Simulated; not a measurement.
Reactions of CH6ClGaSi, SMILES `Cl[SiH2][CH2][GaH2]`.

Gas-phase electronic energies from the program, PBE0-D4/def2-TZVP geometries. CBS: MP2 limit from def2 TZ/QZ plus the TZ coupled-cluster correction, frozen cores. This one scheme is used for every species. Functionals use def2-TZVPP. No spin–orbit coupling; open shells (•) take unrestricted orbitals. For Ga, Ge outer-core shells are correlated without core-valence functions, which leaves a few kJ/mol of doubt a bond. Scalar relativity is left out up to krypton. Each species was taken in one conformer, which may not be the lowest. Close contacts that the SMILES don't draw, and that count in the energies: Ga···Cl 2.78 Å in `Cl[SiH2][CH2][GaH2]`; Ga···S 2.62 Å in `S[CH2][GaH2]`.

```json
{"reaction": "`Cl[SiH2][CH2][GaH2]` + `O[SiH](O)F` → `O[SiH](F)O[SiH2]Cl` + `[CH3][GaH2]`", "CCSD(T)/CBS(def2) (eV)": "-0.94"}
{"reaction": "`Cl[SiH2][CH2][GaH2]` → `[CH2][SiH2]Cl`• + `[GaH2]`•", "CCSD(T)/CBS(def2) (eV)": "3.78"}
{"reaction": "`Cl[SiH2][CH2][GaH2]` → `[CH3][GaH2]` + `[SiH]Cl`", "CCSD(T)/CBS(def2) (eV)": "2.36"}
{"reaction": "`Cl[SiH2][CH2][GaH2]` + H₂S → `S[CH2][GaH2]` + `[SiH3]Cl`", "CCSD(T)/CBS(def2) (eV)": "0.77"}
{"reaction": "`Cl[SiH2][CH2][GaH2]` + `NBO` → `NBO[SiH2]Cl` + `[CH3][GaH2]`", "CCSD(T)/CBS(def2) (eV)": "?"}
{"reaction": "`Cl[SiH2][CH2][GaH2]` + `CNC` → `C[N](C)[GaH2]` + `C[SiH2]Cl`", "CCSD(T)/CBS(def2) (eV)": "-0.48"}
{"reaction": "`Cl[SiH2][CH2][GaH2]` + H₂ → `[SiH3][CH2][GaH2]` + HCl", "CCSD(T)/CBS(def2) (eV)": "0.98"}
{"reaction": "`Cl[SiH2][CH2][GaH2]` + `C=N` → `C=[N][GaH2]` + `C[SiH2]Cl`", "CCSD(T)/CBS(def2) (eV)": "-0.15"}
{"reaction": "`Cl[SiH2][CH2][GaH2]` + `C[NH][GeH2][Cl]` → `C[N]([SiH2]Cl)[GeH2][Cl]` + `[CH3][GaH2]`", "CCSD(T)/CBS(def2) (eV)": "?"}
{"reaction": "`Cl[SiH2][CH2][GaH2]` + `CO[SiH](O)F` → `O[SiH](F)[SiH2]Cl` + `CO[CH2][GaH2]`", "CCSD(T)/CBS(def2) (eV)": "?"}
```

Question: Fill in the missing values. (Estimate.)

Answer: The calculation gave: `Cl[SiH2][CH2][GaH2]` + `NBO` → `NBO[SiH2]Cl` + `[CH3][GaH2]`: -0.76 eV; `Cl[SiH2][CH2][GaH2]` + `C[NH][GeH2][Cl]` → `C[N]([SiH2]Cl)[GeH2][Cl]` + `[CH3][GaH2]`: -0.41 eV; `Cl[SiH2][CH2][GaH2]` + `CO[SiH](O)F` → `O[SiH](F)[SiH2]Cl` + `CO[CH2][GaH2]`: +2.79 eV.

Largest T1 diagnostic: 0.017, for `C=[N][GaH2]`.

Wall-clock times of runs on species here (2 to 13 atoms): PBE0-D4/def2-TZVPP single point (25 runs), 0.05 to 4.6 s each on 2 to 4 threads, plus one NVIDIA H100 GPU for one of the runs; PBE0-D4/def2-TZVP relaxation (25 runs), 0.15 to 80 s each on 2 to 4 threads, plus one NVIDIA H100 GPU for one of the runs; CCSD(T)/def2-TZVPP single point (25 runs), 0.1 s to 3.2 min each on 2 to 4 threads, plus one NVIDIA H100 GPU for 2 of the runs; PBE0-D4/def2-TZVP vibrational analysis (22 runs), 0.15 s to 3.3 min each on 2 to 4 threads. They ran on various AMD EPYC, Arm Neoverse and Intel Xeon processors (where recorded). Some hosts and some GPUs were shared, and the program was a development build.
